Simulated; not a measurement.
Values are calculated unless marked as measured or tabulated.
Kinetic energies: the exact non-interacting value of the Kohn-Sham orbitals and orbital-free approximations, in hartree. Species: Mo+ [Kr] 4d5; Hg [Hg]. Level of theory: non-relativistic Kohn-Sham, exchange-only PBE, spin-polarised, spherical densities, point nucleus (a radial shooting solver on a logarithmic mesh with Libxc functionals). Every spin shell is full or empty, so the densities are truly spherical. Functionals are evaluated on that one density, not self-consistently.

functional          Mo+       Hg
exact           3974.80  18407.8
Thomas-Fermi     3753.2    17557
von Weizsacker   1750.7   6516.9
TF + vW          5503.9    24074
TF + vW/5        4103.4    18861
LC94             3977.8    18411
APBEK            3980.3    18416
Perdew 92        3948.1    18283
Thakkar          3954.8    18264
Pearson          3936.2    18253
LKT              4791.4    21336
DePristo-Kress   3972.3    18371
Ernzerhof        3960.1    18320

Run times: of two timed runs behind this, the shorter took 0.29 s of wall time and the longer 0.43 s, on one thread (processor not recorded).
